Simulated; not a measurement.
Lv4+, configuration [Rn] 5f14 6d10 7s1 7p1 (not the ground configuration). All-electron calculation, scalar-relativistic Kohn-Sham, LDA (Slater exchange, Perdew-Wang correlation), spin-polarised, spherical densities, finite nucleus; open shells are filled with parallel spins first (spin-orbit coupling, left out, can overturn this in heavy ions); Fermi nuclear charge, rms radius 6.12 fm (estimated from 0.836 A^(1/3) + 0.57 fm). Program: a radial shooting solver on a logarithmic mesh with Libxc functionals.

Normalised radial functions P(r) = r R(r), r in bohr:

r           7p up  7p down
0.002045   0.0092   0.0091
0.002381   0.0114   0.0114
0.002794   0.0143   0.0143
0.003253   0.0178   0.0177
0.003786   0.0219   0.0218
0.004443   0.0272   0.0271
0.005173   0.0332   0.0331
0.006022   0.0403   0.0401
0.007067   0.0489   0.0487
0.008227   0.0582   0.0579
0.009655   0.0689   0.0685
0.01124    0.0795   0.0791
0.01308    0.0900   0.0895
0.01535    0.0997   0.0992
0.01788    0.1062   0.1057
0.02098    0.1083   0.1078
0.02442    0.1035   0.1030
0.02843    0.0899   0.0895
0.03336    0.0645   0.0642
0.03884    0.0292   0.0290
0.04521   -0.0152  -0.0151
0.05306   -0.0664  -0.0661
0.06177   -0.1108  -0.1103
0.07249   -0.1407  -0.1401
0.08439   -0.1411  -0.1404
0.09824   -0.1060  -0.1055
0.1153    -0.0313  -0.0312
0.1342     0.0612   0.0609
0.1562     0.1477   0.1470
0.1834     0.1954   0.1945
0.2135     0.1711   0.1703
0.2505     0.0667   0.0663
0.2916    -0.0789  -0.0786
0.3395    -0.2130  -0.2121
0.3984    -0.2728  -0.2714
0.4638    -0.2113  -0.2100
0.5443    -0.0330  -0.0323
0.6336     0.1820   0.1818
0.7376     0.3555   0.3541
0.8656     0.4132   0.4105
1.008      0.3165   0.3127
1.173      0.0924   0.0879
1.377     -0.2151  -0.2192
1.603     -0.4966  -0.4984
1.881     -0.7069  -0.7047
2.189     -0.7833  -0.7779
2.549     -0.7351  -0.7303
2.991     -0.5844  -0.5845
3.482     -0.4021  -0.4078
4.054     -0.2351  -0.2436
4.757     -0.1101  -0.1175
5.538     -0.0436  -0.0481
6.499     -0.0129  -0.0148
7.566     -0.0031  -0.0037

7p up: eigenvalue -38.746 eV, 5 radial nodes at r = 0.0430, 0.122, 0.269, 0.557, 1.23 bohr, <r> = 2.41 bohr, 90 % of the charge inside 3.39 bohr. 7p down (empty): eigenvalue -37.294 eV, 5 radial nodes at r = 0.0430, 0.122, 0.269, 0.557, 1.23 bohr, <r> = 2.42 bohr, 90 % of the charge inside 3.42 bohr.

Time and hardware: the calculation behind this took 0.41 s (wall time) on one thread (processor not recorded).
